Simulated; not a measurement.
Reactions of CH$_{6}$BGaS (`SB[CH2][GaH2]`).

Computed with an electronic-structure code on PBE0-D4/def2-TZVP structures; ΔE is electronic, products minus reactants. CCSD(T)/CBS adds triple-zeta CCSD(T) − MP2 to the extrapolated MP2 energy (def2 sets, frozen cores). This one scheme is used for every species. DFT in def2-TZVPP. For Br, Ga outer-core shells are correlated without core-valence functions, which leaves a few kJ/mol of doubt a bond. Scalar relativity is left out up to krypton. Each species was taken in one conformer, which may not be the lowest. Close contacts that the SMILES don't draw, and that count in the energies: Ga···S 2.64 Å in `SB[CH2][GaH2]`.

| reaction | B2PLYP (eV) | r2SCAN-D4 (eV) | CCSD(T)/CBS(def2) (eV) |
| --- | --- | --- | --- |
| `SB[CH2][GaH2]` + HCl → `SBCl` + `[CH3][GaH2]` | -0.60 | -0.45 | -0.44 |
| `SB[CH2][GaH2]` + H₂ → `CBS` + `[GaH3]` | -0.10 | 0.09 | 0.11 |
| `SB[CH2][GaH2]` + CH₃OH → `B[CH2][GaH2]` + `OCS` | 1.42 | 1.58 | 1.51 |
| `SB[CH2][GaH2]` + `CC(O)Br` → `CC(Br)BS` + `O[CH2][GaH2]` | 0.87 | 1.08 | 0.93 |
| `SB[CH2][GaH2]` + SiH₄ → `[SiH3]B[CH2][GaH2]` + H₂S | 1.13 | 1.19 | 1.13 |
| `SB[CH2][GaH2]` + `CNC[SiH3]` → `[SiH3]C[NH][GaH2]` + `CCBS` | -0.64 | -0.50 | -0.54 |
| `SB[CH2][GaH2]` + `C[SiH2]N[SiH3]` → `[SiH3]N[SiH2][GaH2]` + `CCBS` | 0.56 | 0.61 | 0.61 |
| `SB[CH2][GaH2]` + `CN[SiH3]` → `C[N]([SiH3])[GaH2]` + `CBS` | -0.54 | -0.41 | -0.45 |
| `SB[CH2][GaH2]` + CH₄ → `CB[CH2][GaH2]` + H₂S | 0.96 | 1.11 | 1.03 |
| `SB[CH2][GaH2]` + `CCO` → `CCOBS` + `[CH3][GaH2]` | -1.07 | -0.90 | -0.91 |

Largest T1 diagnostic: 0.015, for `[SiH3]C[NH][GaH2]`.

Wall-clock times of runs on species here (2 to 13 atoms): PBE0-D4/def2-TZVPP single point (27 runs), 0.05 to 5.5 s each; PBE0-D4/def2-TZVP vibrational analysis (24 runs), 0.15 s to 4.3 min each. They ran on 2 to 4 threads of various AMD EPYC, Arm Neoverse and Intel Xeon processors (where recorded). Some hosts were shared with other jobs. The program was a development build.
